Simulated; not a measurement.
`[SiH3][Al]([Cl])[SnH3]` + `C#CN` → `C#C[NH][SnH3]` + `[SiH3][AlH][Cl]`  (cleavage of the Sn–Al bond)

Gas-phase electronic energies from the program, PBE0-D4/def2-TZVP geometries. CCSD(T)/CBS adds triple-zeta CCSD(T) − MP2 to the extrapolated MP2 energy (def2 sets, frozen cores). This one scheme is used for every species. DFT in def2-TZVPP. def2 core potentials past Kr. For Sn outer-core shells are correlated without core-valence functions, which leaves a few kJ/mol of doubt a bond. One conformer a species, not always the lowest.

(1) Is it downhill or uphill in electronic energy at CCSD(T)/CBS, and by how much? (An estimate is asked.)

(2) What do these levels give: BLYP-D4, r2SCANh, HF/def2-SVP, MP2/def2-TZVPP, SCS-MP2/def2-TZVPP, HF/CBS(def2)? (Best estimate.)

Largest T1 diagnostic among the species: 0.014.

Results:

(1) The calculation gave: Uphill: ΔE = +10.3 kcal/mol.

(2) Computed: BLYP-D4 9.9, r2SCANh 11.5, HF/def2-SVP 9.3, MP2/def2-TZVPP 9.1, SCS-MP2/def2-TZVPP 8.0, HF/CBS(def2) 7.3 kcal/mol.

Leaving LDA and LC-ωPBE aside and taking each functional with its dispersion term where it has one, the values, not all of them listed here, spread over 6.0 kcal/mol, from B97M-V to PBE-D4. LDA lies +0.8 kcal/mol from PBE without D4. From BLYP to BHLYP (50 % exact exchange), in def2-TZVPP and without D4, ΔE moves by −0.8 kcal/mol. In def2-TZVPP, CCSD(T) changes the Hartree–Fock value by +2.0 kcal/mol (the triples alone add −0.0 kcal/mol) and MP2 changes it by +1.2 kcal/mol.

Wall-clock times of runs on species here (6 to 10 atoms): BLYP-D4/def2-TZVPP single point (4 runs), 0.5 to 2.7 s each; CCSD(T)/def2-SVP single point (4 runs), 0.4 to 7 s each; B97M-V/def2-TZVPP single point (4 runs), 1.4 to 12 s each; PBE0-D4/def2-TZVP vibrational analysis (4 runs), 15 s to 2.9 min each. They ran on 2 to 4 threads of Arm Neoverse V1 (where recorded). Some hosts were shared, so the times are rough. The program was a development build.
